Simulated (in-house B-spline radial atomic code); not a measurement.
Binding energies in Es+

NIST's tabulated ground configuration is [Rn] 5f11 7s1; each binding energy is the energy of the ion with one electron taken from that subshell, relaxed, less that of the parent. Method: Dirac-Hartree-Fock, average of configuration, Fermi nucleus of rms radius 5.85048 fm. Calculated with a B-spline radial code for spherical atoms. Energies include first-order Breit, QED and recoil terms.

```tsv
subshell	X-ray name	binding energy (eV)	-ε (eV)	relaxation (eV)
2p1/2	L2	25876	26092.2	76.2
2p3/2	L3	20394.4	20537.6	68.4
3p1/2	M2	6578.2	6651.0	43.1
3p3/2	M3	5280.9	5334.9	38.8
3d3/2	M4	4630.6	4684.5	42.9
4p3/2	N3	1351.5	1374.1	19.3
4d3/2	N4	1044.7	1066.3	19.7
4d5/2	N5	981.6	1001.7	19.1
5p1/2	O2	369	380.4	9.7
5p3/2	O3	280.1	288.9	8.2
5d3/2	O4	159	166.5	7.3
5d5/2	O5	145.6	152.5	6.8
6p1/2	P2	47.01	49.36	2.09
6p3/2	P3	32.59	34.02	1.37
5f	-	14.47	18.22	3.90
7s	-	11.38	11.47	0.05
```

Relaxation = -ε minus the binding energy without Breit, QED and recoil terms.

Emission lines follow as differences of binding energies, with λ = 12398.42 eV·Å / E:

```
 line          holes  energy (eV)  wavelength (Å)
L2-M4  2p1/2 → 3d3/2      21245.4         0.58358
L2-N4  2p1/2 → 4d3/2      24831.3         0.49931
```

**Question.** What does it cost to remove both a 6p1/2 and a 7s electron?

**Answer.** 66.445 eV, which is 8.055 eV more than the two single binding energies together.

**Question.** What does it cost to remove both a 2p3/2 and a 5f electron?

**Answer.** 20425 eV, which is 16.56 eV more than the two single binding energies together.

**Question.** What does it cost to remove both a 4d5/2 and a 6p1/2 electron?

**Answer.** 1042.7 eV, which is 14.06 eV more than the two single binding energies together.

Cost: 40 timed runs behind this took 1.7 to 3.4 s of wall time each (median 1.8 s), on one thread (processor not recorded).
